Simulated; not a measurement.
InH2(NMe2) (C2H8InN), 12 atoms. Hardware: 4 threads of Arm Neoverse V2 on a shared host.

In the def2 sets In takes a core potential; there is no spin–orbit coupling. Correlated methods freeze 7 core orbitals; core or outer-core shells of In are correlated, in sets that lack core-valence functions.

(1) How many basis functions does each of these runs have, and roughly what does it cost? PBE0-D4/def2-TZVP, charge 1 doublet at the geometry of the charge 0 singlet, energy, from earlier orbitals; r2SCAN-D4/def2-TZVPD, charge 0 singlet, energy, from earlier orbitals; r2SCAN0-D4/def2-TZVP, charge 0 singlet, energy, from earlier orbitals; PBE0-D4/def2-SVP, charge -1 doublet at the geometry of the charge 0 singlet, energy with a search over starts; CCSD(T)/def2-TZVP, charge 0 singlet, energy, from earlier orbitals; PBE-D4/def2-SVP, charge 0 singlet, energy, from earlier orbitals; r2SCAN-D4/def2-TZVP, charge 0 triplet at the geometry of the charge 0 singlet, energy, from earlier orbitals; PBE-D4/def2-TZVP, charge 1 doublet at the geometry of the charge 0 singlet, energy, from earlier orbitals; PBE-D4/def2-TZVP, charge 0 triplet at the geometry of the charge 0 singlet, energy, from earlier orbitals; r2SCAN-D4/def2-TZVP, charge 0 singlet, energy and forces, from earlier orbitals; PBE0-D4/def2-SVP, charge 0 singlet, energy, from earlier orbitals; LDA (SPW92)/def2-TZVP, charge 0 singlet, energy, from earlier orbitals.

Results:

(1) Other jobs shared the machine, so times can vary by a factor of up to 3. A dash marks memory too small to be measured apart from the calling script's.

```csv
run,functions,fitting or Cholesky vectors,wall time,peak host memory (GiB)
"PBE-D4/def2-SVP, charge 0 singlet, energy, from earlier orbitals",108,1268,1.1 s,–
"LDA (SPW92)/def2-TZVP, charge 0 singlet, energy, from earlier orbitals",191,1255,1.1 s,–
"PBE0-D4/def2-SVP, charge 0 singlet, energy, from earlier orbitals",108,1319,1.2 s,–
"PBE0-D4/def2-SVP, charge -1 doublet at the geometry of the charge 0 singlet, energy with a search over starts",108,1189,2.6 s,–
"PBE-D4/def2-TZVP, charge 1 doublet at the geometry of the charge 0 singlet, energy, from earlier orbitals",191,1255,3.1 s,–
"PBE-D4/def2-TZVP, charge 0 triplet at the geometry of the charge 0 singlet, energy, from earlier orbitals",191,1255,3.8 s,–
"r2SCAN0-D4/def2-TZVP, charge 0 singlet, energy, from earlier orbitals",191,1348,4 s,–
"r2SCAN-D4/def2-TZVP, charge 0 singlet, energy and forces, from earlier orbitals",191,1255,4.3 s,–
"PBE0-D4/def2-TZVP, charge 1 doublet at the geometry of the charge 0 singlet, energy, from earlier orbitals",191,1348,5 s,0.58
"r2SCAN-D4/def2-TZVPD, charge 0 singlet, energy, from earlier orbitals",239,1366,5.5 s,–
"r2SCAN-D4/def2-TZVP, charge 0 triplet at the geometry of the charge 0 singlet, energy, from earlier orbitals",191,1255,8 s,–
"CCSD(T)/def2-TZVP, charge 0 singlet, energy, from earlier orbitals",191,1482,77 s,2.6
```
